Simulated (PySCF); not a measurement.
Frontier orbitals and the lowest excitations

Compound: C6H9NS.
SMILES with atom numbers: `[H]/[N:1]=[CH:2]\[C@H:3]1[CH2:4][CH2:5][C:6](=[S:7])[CH2:8]1` (hydrogens: H9 on N1; H10 on C2; H11 on C3; H12, H13 on C4; H14, H15 on C5; H16, H17 on C8)

Geometry (PBE0-D3(BJ)/def2-SVP, Å), atoms numbered from 1 in this order:
```xyz
17
C6H9NS angstrom
N      3.042    0.537    0.478
C      1.781    0.458    0.552
C      0.811    0.124   -0.550
C      0.062   -1.195   -0.264
C     -1.079   -0.792    0.671
C     -1.396    0.645    0.330
S     -2.654    1.503    0.883
C     -0.333    1.149   -0.615
H      3.351    0.344   -0.483
H      1.326    0.654    1.542
H      1.371    0.071   -1.497
H     -0.344   -1.586   -1.211
H      0.717   -1.972    0.155
H     -1.977   -1.424    0.606
H     -0.767   -0.823    1.730
H     -0.046    2.187   -0.393
H     -0.772    1.157   -1.629
```

Theory: TDDFT PBE0/def2-SVPD, vertical, gas phase, core orbitals frozen in the response (PySCF).

Kohn–Sham orbitals with the atoms that hold most of them (Löwdin shares over 4%, at most four atoms; ? is withheld):

| orbital | ε (eV) | atoms |
| --- | --- | --- |
| LUMO+2 | 0.34 | S7 15%, C4 10%, H12 9%, H17 9% |
| LUMO+1 | -0.45 | C2 36%, N1 36%, H10 5%, C3 4% |
| LUMO | ? | ? |
| HOMO | -6.49 | S7 74%, C6 13%, C8 4%, C5 4% |
| HOMO-1 | -7.74 | ? |
| HOMO-2 | -8.25 | S7 47%, C6 25%, C5 6%, C8 5% |
| HOMO-3 | -9.20 | N1 42%, C2 26%, C3 8%, C4 8% |

(1) Which atoms hold the HOMO-1, and with what shares?

(2) Give the leading atoms of the LUMO.

(3) What is the LUMO energy, and the HOMO–LUMO gap?

Answers

(1) N1 (bonded to C and H) 54%; C2 (bonded to C, N and H) 15%; C3 (bonded to 3 C and H) 9%; H9 (bonded to N) 8%. By element: nitrogen 54%, carbon 23% or more, hydrogen 8% or more.

(2) C6 (bonded to 2 C and S) 39%; S7 (bonded to C) 38%; C5 (bonded to 2 C and 2 H) 6%; C8 (bonded to 2 C and 2 H) 6%. By element: carbon 51% or more, sulfur 38%.

(3) ε(LUMO) = -2.27 eV; the gap is 4.23 eV (0.1553 hartree).

**Question.** How does S1 compare with the orbital gap of 4.23 eV?

**Answer.** S1 is at 2.48 eV (f = 0.0000), 1.75 eV below the gap, made of HOMO→LUMO (100%). Without the coupling terms of the response equations the lowest excitation would equal the gap.

**Question.** Give energy, strength and leading configuration of S1, S2, S3, S4 and S5, and follow the Löwdin shares of the leading atoms from the occupied to the empty orbital.

**Answer.** 
- S1 (2.48 eV, f 0.0000), HOMO→LUMO (100%): S7 74% → 38%, C6 13% → 39%; low, almost dark, from the terminal sulfur into the C=S bond, the pattern of n→π*
- S2 (4.64 eV, f 0.0077), HOMO-1→LUMO (97%): N1 54% → at most 6%, C2 15% → at most 6%, C6 at most 8% → 39%, S7 at most 8% → 38%
- S3 (5.21 eV, f 0.0025), HOMO→LUMO+1 (79%): S7 74% → at most 5%, C6 13% → at most 5%, C2 at most 5% → 36%, N1 at most 5% → 36%
- S4 (5.32 eV, f 0.0006), HOMO-1→LUMO+1 (77%): N1 54% → 36%, C2 15% → 36%
- S5 (5.51 eV, f 0.247), HOMO-2→LUMO (87%): S7 47% → 38%, C6 25% → 39%

Löwdin shares depend on the basis, the more so with diffuse functions.

Cost: about 60 s of CPU time on one thread; the machine was shared, so the figure is rough.

One conformer stands for the species.
